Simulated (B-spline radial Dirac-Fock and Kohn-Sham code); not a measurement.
# X-ray scattering factor of Rf⁷⁶⁺

System: the Rf⁷⁶⁺ ion in the configuration [Ar] 3d10 (predicted ground configuration).

Input file task.json (cfg lists n, l and occupation; rrms is the nuclear radius in fm):

```json
{"items": [{
  "Z": 104,
  "q": 76,
  "cfg": [[1, 0, 2], [2, 0, 2], [2, 1, 6], [3, 0, 2], [3, 1, 6], [3, 2, 10]],
  "A": 267,
  "rrms": 5.9532,
  "do": ["scatter"],
  "s": [0.0, 0.05, 0.1, 0.15, 0.2, 0.25, 0.3, 0.35, 0.4, 0.45, 0.5, 0.6, 0.7, 0.8, 0.9, 1.0, 1.1, 1.2, 1.4, 1.6, 1.8, 2.0, 2.5, 3.0, 3.5, 4.0, 5.0, 6.0],
  "pz": [0, 0.1, 0.2, 0.3, 0.4, 0.5, 0.6, 0.8, 1.0, 1.2, 1.4, 1.6, 1.8, 2.0, 2.5, 3.0, 4.0, 5.0, 7.0, 10.0, 15.0, 20.0, 30.0, 40.0, 60.0, 100.0],
  "hv_scatter": [2000, 8047.8, 10000, 30000, 50000, 100000, 200000, 1000000]
}]}
```

Run with: `python xray_run.py task.json out`

Method: relativistic Hartree-Fock (Dirac-Fock) wave functions, averaged over the configuration. Computed with a B-spline atomic structure program. f₀ is the Fourier transform of the spherical electron density, S the Waller-Hartree incoherent function, and s = sin θ/λ. The electron scattering factor follows from the Mott-Bethe formula f_e = 0.023934 Å⁻¹·(Z − f₀)/s².

| s (Å⁻¹) | f₀ | S | f_e (Å) |
| --- | --- | --- | --- |
| 0 | 28.000 | 0.000 | – |
| 0.05 | 27.994 | 0.005 | 727.649 |
| 0.1 | 27.977 | 0.020 | 181.954 |
| 0.15 | 27.948 | 0.044 | 80.899 |
| 0.2 | 27.908 | 0.079 | 45.530 |
| 0.25 | 27.856 | 0.123 | 29.159 |
| 0.3 | 27.793 | 0.177 | 20.266 |
| 0.35 | 27.719 | 0.240 | 14.904 |
| 0.4 | 27.634 | 0.312 | 11.423 |
| 0.45 | 27.538 | 0.394 | 9.037 |
| 0.5 | 27.431 | 0.484 | 7.330 |
| 0.6 | 27.185 | 0.692 | 5.107 |
| 0.7 | 26.899 | 0.933 | 3.766 |
| 0.8 | 26.574 | 1.205 | 2.895 |
| 0.9 | 26.212 | 1.506 | 2.298 |
| 1 | 25.815 | 1.834 | 1.871 |
| 1.1 | 25.386 | 2.186 | 1.555 |
| 1.2 | 24.928 | 2.560 | 1.314 |
| 1.4 | 23.933 | 3.361 | 0.978 |
| 1.6 | 22.853 | 4.217 | 0.759 |
| 1.8 | 21.711 | 5.107 | 0.608 |
| 2 | 20.530 | 6.014 | 0.499 |
| 2.5 | 17.547 | 8.255 | 0.331 |
| 3 | 14.738 | 10.342 | 0.237 |
| 3.5 | 12.290 | 12.207 | 0.179 |
| 4 | 10.289 | 13.848 | 0.140 |
| 5 | 7.575 | 16.557 | 0.092 |
| 6 | 6.111 | 18.672 | 0.065 |

f₀ starts at the number of electrons, 28, and has fallen to half at s ≈ 3.15 Å⁻¹. The sum of ⟨r²⟩ over the electrons is 0.3132 bohr². For an ion f_e diverges as s goes to zero, because of the net charge.
